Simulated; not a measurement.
Trial structure: Ge3H7 (intended: SMILES [GeH2][GeH2][GeH3]), every atom displaced at random, sigma 0.10 A.

```xyz
10

Ge     2.1413     0.4975     0.4630
Ge     0.3370    -0.5415    -0.3867
Ge    -1.9282     0.2430     0.4208
H      3.3976    -0.0192    -0.2545
H      2.3055     1.6663    -0.4433
H      0.3805    -0.8955    -1.8148
H      0.4902    -2.0518    -0.0726
H     -2.7523    -0.9793     0.4991
H     -2.4122     1.3290    -0.3836
H     -1.9595     0.7514     1.9726
```
Charge 0, spin multiplicity 2.

The numbers are results of PBE0/def2-TZVP, unrestricted, not measurements.

After 23 energy evaluations the energy has fallen by 29.7 kcal/mol and the intended bonds are there. The end point (C1): minimum.

Final geometry:
```xyz
10

Ge     2.1513     0.6011     0.1932
Ge     0.2619    -0.8231    -0.3355
Ge    -1.8044     0.1844     0.4361
H      3.5121     0.0365    -0.2700
H      1.9921     2.0397    -0.3443
H      0.1786    -1.0820    -1.8556
H      0.4717    -2.1815     0.3584
H     -3.0041    -0.7157     0.0976
H     -2.0066     1.5507    -0.2385
H     -1.7526     0.3897     1.9585
```

At the end point <S²> = 0.75. Bonds are judged by distance (1.2 times the sum of covalent radii, 1.32 for bridging hydrogen, 1.5 where pieces are held stiffly; atoms across a flat four-ring of two O, N, S or halogen bridges, and doubly bridged s-block atoms, are not joined).
